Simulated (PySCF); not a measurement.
## Spin states and ions at one geometry of [OsO2(CH3)2]2+

PySCF 2.14.0, RKS PBE, Os def2-SVP with ECP60, O def2-SVP, C def2-SVP, H def2-SVP; non-relativistic Hamiltonian with scalar-relativistic core potentials where named; density fitting; no spin-orbit coupling; singlets restricted, open shells unrestricted. The geometry is relaxed for charge +2, singlet, vacuum:

```xyz
11

Os    0.2196    0.0634   -0.0522
O     1.6639   -0.7890    0.1418
O     0.0807    1.7337    0.1486
C    -2.8857   -0.6755   -0.0179
H    -3.4897   -1.2850   -0.7662
H    -3.3058   -1.1675    0.9130
H    -3.1449    0.3982   -0.0947
C    -1.5019   -1.0671   -0.1379
H    -0.9378   -0.6134   -1.2442
H    -0.2602   -0.2470    1.4676
H    -1.2462   -2.1554   -0.0532
```

Energies count from the relaxed state; an electron taken off or put on is at rest in vacuum. Charges and spins are Mulliken's.

```json
{"state": "charge +2, singlet, vacuum", "energy (eV)": "0.00", "spin squared": "0.00", "charge on Os1 (e)": "1.06", "spin on Os1 (e)": "0.00", "dipole about the centre of mass (D)": "10.44"}
{"state": "charge +2, triplet, vacuum", "energy (eV)": "2.37", "spin squared": "2.01", "charge on Os1 (e)": "1.01", "spin on Os1 (e)": "0.56", "dipole about the centre of mass (D)": "10.74"}
{"state": "charge +1, doublet, vacuum", "energy (eV)": "-13.87", "spin squared": "0.76", "charge on Os1 (e)": "0.87", "spin on Os1 (e)": "0.42", "dipole about the centre of mass (D)": "6.14"}
```

Q: What does the state charge +3, doublet, vacuum give?

A: energy (eV) 22.55, spin squared 0.76, charge on Os1 (e) 1.20, spin on Os1 (e) 0.09, dipole about the centre of mass (D) 14.79.

With an electron taken off (doublet) the charges change, summed by element, by Os +0.15 e, O +0.33 e, C +0.08 e, H +0.44 e. The vertical ionisation energy is 22.55 eV, against −ε(HOMO) = 19.55 eV of the relaxed state. The level lies 3.0 eV too high, as is usual for semilocal functionals and global hybrids, which keep a self-interaction error.

With an electron put on (doublet) the charges change, summed by element, by Os -0.19 e, O -0.27 e, C -0.06 e, H -0.48 e. The vertical electron affinity is 13.87 eV, against −ε(LUMO) = 16.93 eV of the relaxed state.

Open shells may have lower solutions than those found. Hard to converge, so the more doubtful: charge +2, triplet, vacuum.

On relaxing from the template, bonds within or between ligands changed, so the formula names the start rather than the bonding at the end. No frequency check is given that shows the relaxed geometry to be a minimum.

Timing: 5 timed runs behind this (inputs of 11 atoms) took 7.5 to 81 s of wall time each (median 21 s), on 2 threads of Arm Neoverse V1. The hosts were shared, so the times are rough.
